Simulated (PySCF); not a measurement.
C3H3O3, doublet, at a GFN2-xTB geometry; B3LYP/6-31G* (PySCF).

Starting point, a job that works:

PySCF was given this input:
```python
from pyscf import gto, scf, dft

mol = gto.M(
    atom='''
O     1.95344729   -0.29314803    0.27289880
C     0.79299824   -0.11292920    0.10766848
O     0.23825356    1.07942746   -0.22676979
C    -1.10088334    0.92262526   -0.37404626
C    -1.43919525   -0.48488250   -0.03500315
O    -0.16688872   -1.05061609    0.22414532
H    -1.72009414    1.79256801   -0.35188862
H    -2.07892253   -0.59034314    0.85655697
H    -1.91699830   -1.03641298   -0.85857754
''',
    basis='6-31g*',
    spin=1,
    verbose=4,
)

mf = dft.UKS(mol)
mf.xc = 'b3lyp'
mf.kernel()
```

It converges to -341.72810 Eh.

Edit:
```diff
     spin=1,
+    charge=1,
 )
```

**Question.** What does the program do after this edit?

**Answer.** The charge was typed as 1. The program stops before any SCF cycle: `RuntimeError: Electron number 44 and spin 1 are not consistent`.

Edit:
```diff
     spin=1,
+    max_memory=4,
 )
```

**Question.** Predict the outcome of the edited job.

**Answer.** max_memory was typed in GB, but PySCF reads MB. The program accepts it and gives the same energy as the correct input, -341.72810 Eh, so here the slip does no harm.

Edit:
```diff
 mf.xc = 'b3lyp'
+mf.grids.level = 0
 mf.kernel()
```

**Question.** Predict the outcome of the edited job.

**Answer.** grids.level = 0 is too coarse. The run ends without an error, but with the wrong result: -341.78019 Eh against -341.72810 Eh for the correct input (-32.69 kcal/mol). Signs: electrons on the grid 45.025 in place of 45.000.

Edit:
```diff
-H    -2.07892253   -0.59034314    0.85655697
```

**Question.** Predict the outcome of the edited job.

**Answer.** The line of atom 8 (H) was lost. The program stops before any SCF cycle: `RuntimeError: Electron number 44 and spin 1 are not consistent`.

Edit:
```diff
-H    -1.91699830   -1.03641298   -0.85857754
+H    -1.51086571   -0.56761207   -0.15853931
 ''',
```

**Question.** Predict the outcome of the edited job.

**Answer.** Atom 9 was placed far too close to atom 5. The run ends without an error, but with the wrong result: -331.90353 Eh against -341.72810 Eh for the correct input (9.82 Eh). Signs: nuclear repulsion 256.96 Eh in place of 238.17 Eh.
